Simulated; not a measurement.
The numbers below are computed, except where a source is named.
Nb V, 37 electrons, occupied as [Kr] 4d0.75 5p0.25 (fractional occupations, a model configuration). Level of theory: scalar-relativistic Kohn-Sham, LDA (Slater exchange, Perdew-Wang correlation), spin-unpolarised, spherical densities, point nucleus (a radial shooting solver on a logarithmic mesh with Libxc functionals).

Local quantities along the radius. ELF = 1/(1 + alpha^2) is the electron localisation function; alpha = (tau - tau_W)/tau_unif compares the Pauli kinetic energy density with that of the uniform gas; s = |grad rho|/(2 (3 pi^2)^(1/3) rho^(4/3)) is the reduced gradient. tau is taken from the large components.

r (bohr),ELF,alpha,s
0.002865,0.999,0.02297,0.5103
0.003309,0.999,0.02390,0.4992
0.003821,0.999,0.02511,0.4912
0.004378,0.999,0.02658,0.4862
0.005056,0.999,0.02857,0.4837
0.005839,0.999,0.03113,0.4840
0.00669,0.999,0.03424,0.4869
0.007726,0.999,0.03851,0.4928
0.008923,0.998,0.04418,0.5019
0.01022,0.997,0.05132,0.5136
0.01181,0.996,0.06162,0.5296
0.01363,0.994,0.07609,0.5497
0.01575,0.991,0.09694,0.5743
0.01804,0.984,0.1258,0.6019
0.02083,0.971,0.1717,0.6354
0.02406,0.944,0.2432,0.6720
0.02757,0.892,0.3485,0.7060
0.03184,0.786,0.5211,0.7341
0.03677,0.623,0.7771,0.7398
0.04212,0.459,1.086,0.7068
0.04865,0.341,1.391,0.6175
0.05618,0.307,1.502,0.4867
0.06489,0.358,1.338,0.3640
0.07434,0.474,1.052,0.2984
0.08585,0.621,0.7810,0.2916
0.09915,0.729,0.6105,0.3325
0.1136,0.772,0.5435,0.3976
0.1312,0.753,0.5725,0.4799
0.1515,0.648,0.7370,0.5560
0.1736,0.469,1.065,0.5835
0.2005,0.309,1.496,0.5079
0.2315,0.287,1.577,0.3404
0.2674,0.412,1.194,0.2215
0.3063,0.598,0.8205,0.2190
0.3538,0.733,0.6035,0.2934
0.4086,0.779,0.5328,0.4078
0.4681,0.752,0.5743,0.5410
0.5406,0.623,0.7782,0.6971
0.6243,0.378,1.282,0.8064
0.7153,0.214,1.914,0.7336
0.826,0.240,1.778,0.4899
0.954,0.492,1.016,0.3771
1.102,0.746,0.5833,0.4543
1.262,0.820,0.4681,0.6196
1.458,0.788,0.5183,0.8654
1.684,0.637,0.7552,1.205
1.929,0.355,1.347,1.639
2.228,0.101,2.976,2.187
2.572,0.025,6.281,2.632
2.947,0.012,8.974,2.843
3.404,0.012,8.950,3.291
3.931,0.013,8.671,4.547
4.54,0.008,10.88,7.176
5.201,0.003,18.02,12.10
6.007,0.001,41.17,23.20
6.937,0.000,126.2,49.97

On this mesh the ELF has minima near r = 0.056, 0.23, 0.72 bohr, which separate the shells, and maxima near 0.0014 (1.00), 0.11 (0.77), 0.41 (0.78), 1.3 (0.82).

Cost: the run behind this took 0.11 s on one thread of Arm Neoverse V2. The host was shared with other jobs, which can slow a run.
